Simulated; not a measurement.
A nudged elastic band was laid between two geometries of AlFH4OSi (8 atoms, charge 0, multiplicity 1).

All numbers below come from an electronic-structure code, RKS PBE-D4/6-31G*.

```yaml
movable_images: 7
climbing_image: yes
spring: 5.0 eV/Å²
optimiser: quadratic models (default)
start_path: through a guess of the saddle point
force_threshold: 0.03 eV/Å
iteration_limit: 60
end_points: relaxed
```

Initial state:

```xyz
8
Properties=species:S:1:pos:R:3
Al 0.309 -0.058 0.325
H 0.865 0.219 1.779
F 1.262 0.294 -0.995
O -1.250 -0.711 0.106
Si -2.567 -1.289 -0.722
H -3.035 -2.567 -0.091
H -3.684 -0.288 -0.668
H -2.241 -1.561 -2.163
```

Final state:

```xyz
8
Properties=species:S:1:pos:R:3
Al -0.467 0.849 0.692
H 1.985 0.020 0.714
F 1.389 -0.579 0.271
O -1.596 -0.213 -0.093
Si -2.655 -1.255 -0.825
H -2.602 -2.615 -0.186
H -4.067 -0.751 -0.720
H -2.329 -1.416 -2.284
```

(1) Which bonds break or form, and what moves?

(2) Give the energies along the band, and the barrier.

(3) What is the geometry of the highest image?

The band took 32 iterations and about 7 core-minutes.

## Answers

(1) Bonds broken: Al1–H2, Al1–F3. Bonds formed: H2–F3. AlFH4OSi becomes AlH3OSi + FH.

(2) The run converged. The highest image is number 5 of 0 to 8, 271.1 kJ/mol above the first end and 43.3 kJ/mol above the last; the last end lies 227.8 kJ/mol above the first. Neighbouring images differ by up to 1.5 eV, so the band resolves the path poorly. A vibrational analysis at the climbing image gives one clearly imaginary mode, 1040i cm⁻¹: a first-order saddle point. The orbitals stay closed-shell, which can raise the energy where a bond breaks towards radicals; this wasn't checked here.

| image | path coordinate (Å) | energy (kJ/mol) | Al1–H2 (Å) | Al1–F3 (Å) | H2–F3 (Å) |
| --- | --- | --- | --- | --- | --- |
| 0 | 0.00 | 0.0 | 1.58 | 1.66 | 2.80 |
| 1 | 0.68 | 0.1 | 1.58 | 1.66 | 2.80 |
| 2 | 1.36 | 0.7 | 1.58 | 1.66 | 2.80 |
| 3 | 2.04 | 7.8 | 1.58 | 1.66 | 2.63 |
| 4 | 2.72 | 122.5 | 1.59 | 1.68 | 1.98 |
| 5 | 3.40 | 271.1 | 1.76 | 1.88 | 1.24 |
| 6 | 4.04 | 231.4 | 2.37 | 2.31 | 0.96 |
| 7 | 4.67 | 228.4 | 2.55 | 2.37 | 0.95 |
| 8 | 5.31 | 227.8 | 2.59 | 2.38 | 0.95 |

(3) 
```xyz
8
Properties=species:S:1:pos:R:3
Al -0.150 0.181 0.670
H 1.490 0.691 1.052
F 1.617 -0.060 0.072
O -1.241 -0.725 -0.299
Si -2.676 -1.360 -0.849
H -2.752 -2.824 -0.528
H -3.853 -0.675 -0.213
H -2.777 -1.187 -2.336
```

Time of the run: 6.9 min on 1 thread of Arm Neoverse V2, on a shared host, peak memory 0.16 GiB.
